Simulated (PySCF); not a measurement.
Isomers of C6H9NO2, one GFN2-xTB conformer each. Single-point energies are computed at PBE0/pcSseg-1 (PySCF, gas phase, no added dispersion term), electronic only.

**Question.** Rank them by PBE0/pcSseg-1 energy, lowest first (kcal/mol).
A. `[CH3:1][C@@H:2]1[CH2:3][O:4][C@@H:5]([C:6]#[N:7])[CH2:8][O:9]1` with C1–C2–C3–O4 -176°, C2–C3–O4–C5 57°, C3–O4–C5–C6 -178°, O4–C5–C8–O9 57°
B. `[CH2:1]=[C:2]([CH2:3][CH3:4])[C:5](=[O:6])[C:7]([NH2:8])=[O:9]` with C1–C2–C3–C4 -118°, C1–C2–C5–O6 31°, C2–C5–C7–N8 -164°, C5–C7–N8–H -174° and -7°
C. `[H]/[N:1]=[CH:2]\[C@H:3]1[CH2:4][CH2:5][CH2:6][O:7][C:8]1=[O:9]` with N1–C2–C3–C4 -162°, C2–C3–C4–C5 160°, C3–C4–C5–C6 -61°, C4–C5–C6–O7 58°, C5–C6–O7–C8 -28°

**Answer.** B (0.0), C (4.5), A (24.5).

As drawn, the lowest has a C=O bond, an N–H bond and a C(=O)–N unit, which the highest lacks; the highest has a C≡N group, which the lowest lacks. GFN2-xTB itself gives, in the same order: 15.7, 0.0, 16.9. GFN2-xTB puts [H]/N=C\[C@H]1CCCOC1=O lowest instead; measured from each level's own lowest isomer, the values differ by up to 15.7 kcal/mol (C=C(CC)C(=O)C(N)=O: 15.7 against 0.0).

**Question.** Which frontier levels, dipoles and rotational constants go with these structures?

**Answer.** 
```json
{"SMILES": "C=C(CC)C(=O)C(N)=O", "HOMO (eV, PBE0/pcSseg-1)": "-7.22", "LUMO (eV)": "-2.27", "dipole (D)": "1.10", "A, B, C (MHz)": "2166, 1399, 1068"}
{"SMILES": "[H]/N=C\\[C@H]1CCCOC1=O", "HOMO (eV, PBE0/pcSseg-1)": "-7.16", "LUMO (eV)": "-0.38", "dipole (D)": "5.84", "A, B, C (MHz)": "2802, 1444, 1044"}
{"SMILES": "C[C@@H]1CO[C@@H](C#N)CO1", "HOMO (eV, PBE0/pcSseg-1)": "-7.55", "LUMO (eV)": "0.21", "dipole (D)": "4.26", "A, B, C (MHz)": "4579, 1006, 867.4"}
```

Time and hardware: 3 timed runs behind this (PBE0/pcSseg-1 NMR shielding; inputs of 18 atoms) took 29 to 58 s of wall time each, on one thread of Arm Neoverse N1 (where recorded). Some hosts were shared with other jobs, which can slow a run.
